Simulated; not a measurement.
Family: mixed sandwiches, spin qubits among them. All species are isolated molecules in the gas phase. Each species was relaxed from one start; no search for lower structures was made at this level. Multiplicities of some members were assumed. In the def2 sets, heavy atoms carry core potentials.

The HOMO from two functionals at the same geometries (r2SCAN-D4/def2-SVP), both: PBE-D3(BJ)/def2-TZVP and B3LYP-D3(BJ)/def2-TZVP. B3LYP has the VWN-RPA correlation part, as in Gaussian.

```
species                 PBE-D3(BJ)/def2-TZVP (eV)
----------------------  -------------------------
CpTi(C7H7) (troticene)                      -4.43
CpCr(C7H7)                                  -3.09
CpCo(C4H4)                                  -4.59
CpSc(cot)                                   -4.99
CpY(cot)                                    -4.93
[CpFe(C6H6)]+                               -9.75
```

**Question.** What does B3LYP-D3(BJ)/def2-TZVP give for each?

**Answer.** 
- CpTi(C7H7) (troticene): -5.10
- CpCr(C7H7): -4.65
- CpCo(C4H4): -6.03
- CpSc(cot): -5.61
- CpY(cot): -5.54
- [CpFe(C6H6)]+: -11.16
Over these rows, drawn at random from the members with no instability flagged (it was tested for open shells, ions and some series alone), PBE minus B3LYP-D3(BJ): mean +1.05 eV, from +0.61 eV to +1.56 eV.
